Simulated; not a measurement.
Species: At I. Configuration: [Hg] 6p5.

Calculated with a radial shooting solver on a logarithmic mesh with Libxc functionals: scalar-relativistic Kohn-Sham, exchange-only LDA, spin-polarised, spherical densities, finite nucleus; open shells are filled with parallel spins first (spin-orbit coupling, left out, can overturn this in heavy ions); Fermi nuclear charge, rms radius 5.5391 fm.

Energy parts (Ry):
total: -45678.1130
kinetic: 52147.4500
electron-nucleus: -114471.8461
Hartree: 17426.5285
exchange: -780.2453

Orbitals (lengths in bohr, moments of r in powers of bohr; r(90%) holds 90 % of the orbital's charge):
orbital  occ.  eigenvalue (Ry)   <1/r>  r(90%)
1s up       1        -7039.739   107.1  0.0281
1s down     1        -7039.738   107.1  0.0281
2s up       1        -1276.338   25.19   0.100
2s down     1        -1276.338   25.19   0.100
2p up       3        -1086.455   21.85  0.0961
2p down     3        -1086.454   21.85  0.0961
3s up       1        -311.2912   9.329   0.244
3s down     1        -311.2904   9.329   0.244
3p up       3        -257.3951   8.369   0.252
3p down     3        -257.3942   8.369   0.252
3d up       5        -204.7097   7.832   0.237
3d down     5        -204.7089   7.832   0.237
4s up       1        -73.15257   4.039   0.521
4s down     1        -73.15126   4.039   0.521
4p up       3        -55.48984   3.611   0.563
4p down     3        -55.48841   3.611   0.563
4d up       5        -35.77616   3.254   0.604
4d down     5        -35.77458   3.254   0.604
4f up       7        -14.19332   2.882   0.658
4f down     7        -14.19161   2.882   0.658
5s up       1        -13.59797   1.745    1.12
5s down     1        -13.59424   1.745    1.12
5p up       3         -8.48368   1.501    1.28
5p down     3         -8.47920   1.501    1.28
5d up       5         -2.82022   1.168    1.68
5d down     5         -2.80954   1.170    1.67
6s up       1         -1.37271  0.6602    2.84
6s down     1         -1.32874  0.6635    2.83
6p up       3         -0.44440  0.4813    3.99
6p down     2         -0.39490  0.4791    4.06
7s up       0         -0.02759  0.1707    12.0
7s down     0         -0.01855  0.1547    13.7

The highest occupied level is 6p down at -5.373 eV. For comparison, the ionisation energy in NIST's Atomic Spectra Database is 9.318 eV (measured). In exact Kohn-Sham theory the highest level is minus the ionisation energy, but local and semilocal functionals leave it too shallow, through self-interaction and a potential that decays too fast; potentials with the right tail come closer. The electron density at the nucleus is 3.79e+06 e/bohr^3 (large components only). The spin density at the nucleus is -7.244 e/bohr^3 (1s -0.363, 2s 0.106, 3s 0.076, 4s -0.039, 5s -0.111, 6s -6.914). Spin moment in Bohr magnetons: 1. The density falls to 0.001 e/bohr^3 at r = 4.70 bohr. Summed over all electrons, <r^2> = 77.70 bohr^2, which gives a Langevin (diamagnetic) susceptibility term of -61.5 x 10^-6 cm^3/mol.

Timing: the calculation behind this took 0.28 s of wall time on one thread (processor not recorded).
